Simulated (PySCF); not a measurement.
# Finite-field polarisability of Ca²⁺ (calcium, charge +2)

[Ar], closed-shell 1S. Calculation: PySCF 2.14, in def2-TZVPPD; the non-relativistic Hamiltonian (point nucleus). Frozen: [Ne]. Energy changes in a uniform field (μhartree):

```json
{"axis": "x", "F (au)": "0.0079", "HF": "-100.392", "MP2": "-100.265", "CCSD": "-100.417", "CCSD(T)": "-100.571"}
{"axis": "x", "F (au)": "0.0158", "HF": "-401.587", "MP2": "-401.083", "CCSD": "-401.687", "CCSD(T)": "-402.306"}
```

Derive α along x at CCSD(T) from the two fields.

With ΔE = −αF²/2 − γF⁴/24, α = −(16 ΔE(F) − ΔE(2F))/(6F²) = 3.223 bohr³.

And the mean polarisability at each level?

HF 3.217, MP2 3.213, CCSD 3.218, CCSD(T) 3.223 bohr³.
